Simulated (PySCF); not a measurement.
Spinor energies of Fr⁻ (francium, charge -1)

Start: [Rn] 7s2. Calculated with PySCF 2.14 in dyall-v3z with one added diffuse shell each of s, p, d, f type (35s31p20d13f, 319 functions): generalised Hartree-Fock with the X2C-1e Hamiltonian and a Gaussian nucleus; spin-orbit coupling (SO) screened by Boettger's factors.

| spinor shell | electrons | ε, screened SO (eV) | weight of nominal j (screened SO) | rms radius, screened SO (bohr) |
| --- | --- | --- | --- | --- |
| 1s1/2 | 2 | -101680.6 | 1.000 | 0.0166 |
| 2s1/2 | 2 | -18761.7 | 1.000 | 0.0672 |
| 2p1/2 | 2 | -18033.7 | 1.000 | 0.0565 |
| 2p3/2 | 4 | -15119.9 | 1.000 | 0.0655 |
| 3s1/2 | 2 | -4704.2 | 1.000 | 0.171 |
| 3p1/2 | 2 | -4374.9 | 1.000 | 0.163 |
| 3p3/2 | 4 | -3705.1 | 1.000 | 0.181 |
| 3d3/2 | 4 | -3178.1 | 1.000 | 0.158 |
| 3d5/2 | 6 | -3038.3 | 1.000 | 0.162 |
| 4s1/2 | 2 | -1178.6 | 1.000 | 0.372 |
| 4p1/2 | 2 | -1031.7 | 1.000 | 0.373 |
| 4p3/2 | 4 | -859.81 | 1.000 | 0.409 |
| 4d3/2 | 4 | -622.29 | 1.000 | 0.412 |
| 4d5/2 | 6 | -589.48 | 1.000 | 0.423 |
| 4f5/2 | 6 | -276.42 | 1.000 | 0.428 |
| 4f7/2 | 8 | -268.50 | 1.000 | 0.433 |
| 5s1/2 | 2 | -247.02 | 1.000 | 0.800 |
| 5p1/2 | 2 | -190.70 | 1.000 | 0.843 |
| 5p3/2 | 4 | -153.86 | 1.000 | 0.926 |
| 5d3/2 | 4 | -69.232 | 1.000 | 1.08 |
| 5d5/2 | 6 | -63.819 | 1.000 | 1.12 |
| 6s1/2 | 2 | -33.717 | 1.000 | 1.91 |
| 6p1/2 | 2 | -17.673 | 1.000 | 2.20 |
| 7s1/2 | 2 | -0.244 | 1.000 | 8.95 |

(1) Where does 6p3/2 lie, and what is the 6p spin-orbit splitting (screened SO)?

| quantity | screened SO |
| --- | --- |
| E (hartree) | -24295.61008 |
| M_J | 0 |
| ⟨J²⟩ | 0.000 |
| ⟨L²⟩ | 0.341 |
| ⟨S²⟩ | 0.341 |

Breit and QED terms are absent; they matter most for the inner s and p1/2 levels.

Densities and radii are taken from the X2C orbitals without a picture-change correction, which distorts them close to the nucleus.

## Answers

(1) At -12.389 eV, 5.285 eV above 6p1/2.

Cost: the PySCF run behind this took 62 s of wall time on 8 threads of Arm Neoverse V2. The host was shared with other jobs, which can slow a run. Work shared with other runs, such as the integrals, isn't counted.
